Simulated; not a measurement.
CaO (SMILES [O]=[Ca]), singlet, geometry from GFN2-xTB (such geometries of metal compounds can be far from the true shape).

The input:
Input:
```yaml
crystal:
  periodic: [false, false, false]
  atoms:
    - {symbol: Ca, position_ang: [-0.00000000, -0.00000000, -0.52724852]}
    - {symbol: O, position_ang: [0.00000000, 0.00000000, 1.31812130]}
basis:
  gaussian:
    orbitals: 6-31G__.json
hamiltonian:
  xc: {name: SVWN5}
```
The basis file holds 6-31G** in the JSON format of the Basis Set Exchange.

Estimate the number of basis functions that the program with SVWN5/6-31G** returns for this input.

50

Estimate the total energy that SVWN5/6-31G** returns for this input.

-750.3940 Eh
